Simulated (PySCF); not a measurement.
Radial density of Mt(97+) (meitnerium, charge +97)

BHandHLYP, [Ne] 3s2, closed-shell 1S. All numbers are calculated (PySCF 2.14, scalar relativity by spin-free X2C-1e, in an uncontracted even-tempered set (16 s from 43 bohr⁻², ratio 2.5; 13 p from 56 bohr⁻², ratio 2.5; 4 d from 200 bohr⁻², ratio 2.7; 4 f from 300 bohr⁻², ratio 2.7)).

```csv
r (bohr),4πr²ρ (e/bohr)
0.0130,125.0
0.0218,158.7
0.0367,182.0
0.0617,75.74
0.104,28.64
0.175,3.767
0.294,0.02739
```

Densities and radii are taken from the X2C orbitals without a picture-change correction, which distorts them close to the nucleus.

Spin-orbit coupling, which splits the p, d and f shells strongly at this Z, is absent.
